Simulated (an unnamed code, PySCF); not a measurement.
Ga(H)(Cl)2(NH3) (Cl2GaH4N), SMILES N.[Cl][GaH][Cl] (of its parts, which are bonded in the computed structure), neutral, multiplicity 1.

The structure is a stationary point at PBE0-D3(BJ)/def2-SVP. The structure was generated by enumeration; whether it is a known compound was not checked.

Vertical ionisation energy (IE) and electron affinity (EA) in eV. Rows of orbital energies are one-electron estimates. Where ΔSCF, EOM or ADC give a negative EA the extra electron is unbound and the value depends on the basis.

```tsv
level	IE	EA
−ε(HOMO), −ε(LUMO), CAM-B3LYP/def2-TZVP (PySCF)	9.61	-0.44
−ε(HOMO), −ε(LUMO), PBE/def2-TZVP (PySCF)	6.89	1.15
ΔSCF, CAM-B3LYP/def2-SVPD (unnamed code), final states of multiplicity 2 and 2	10.67	-0.57
ΔSCF, PBE/def2-SVPD (unnamed code), final states of multiplicity 2 and 2	[?]	[?]
```

Some entries are withheld; supply them. (The exact figures need the calculation; the answer reports its results.)


- ΔSCF, PBE/def2-SVPD (unnamed code), final states of multiplicity 2 and 2, IE: 9.90
- ΔSCF, PBE/def2-SVPD (unnamed code), final states of multiplicity 2 and 2, EA: -0.39

What vertical singlet–triplet gap does ΔSCF give with CAM-B3LYP/def2-SVPD (unnamed code) and with PBE/def2-SVPD (unnamed code)? (An estimate is asked for; the answer gives what the named calculation found.)

6.92 and 5.96 eV (triplet above singlet where positive).
